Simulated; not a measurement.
Results of a calculation; reference values are marked as such.
Excited configurations of Ra+: one electron is placed in a higher orbital outside [Rn]. The ground configuration is [Rn] 7s1. Level of theory: scalar-relativistic Kohn-Sham, LDA (Slater exchange, Perdew-Wang correlation), spin-unpolarised, spherical densities, finite nucleus; Fermi nuclear charge, rms radius 5.7211 fm (a radial shooting solver on a logarithmic mesh with Libxc functionals). Excitation = E - E(ground); binding = E(ion) - E, where the ion is the core of charge +2; n* = 2/sqrt(2 binding) in atomic units, and the quantum defect is n - n*.

5f: excitation (eV) 5.519; binding (eV) 4.825; quantum defect 1.641; eigenvalue (eV) -2.371
6d: excitation (eV) 1.672; binding (eV) 8.672; quantum defect 3.495; eigenvalue (eV) -5.717
6f: excitation (eV) 7.052; binding (eV) 3.293; quantum defect 1.934; eigenvalue (eV) -2.388
7p: excitation (eV) 3.174; binding (eV) 7.170; quantum defect 4.245; eigenvalue (eV) -5.460
7d: excitation (eV) 6.055; binding (eV) 4.289; quantum defect 3.438; eigenvalue (eV) -3.257
7f: excitation (eV) 8.131; binding (eV) 2.213; quantum defect 2.041; eigenvalue (eV) -1.702

The Delta-SCF ionisation energy is 10.344 eV (NIST Atomic Spectra Database: 10.147 eV, measured). Self-interaction in the functional shifts the binding energies and quantum defects, so they are the method's values and not measured ones. Spin polarisation and multiplet splitting are left out, so open shells lie too high by an amount that depends on their filling.

Beside tabulated values, note that spin-unpolarised runs miss the spin-polarisation part of the exchange energy of open shells, and scalar-relativistic runs lack spin-orbit coupling.

Time and hardware: 8 timed runs behind this needed 0.2 to 0.26 s of wall time each (median 0.22 s), on one thread (processor not recorded).
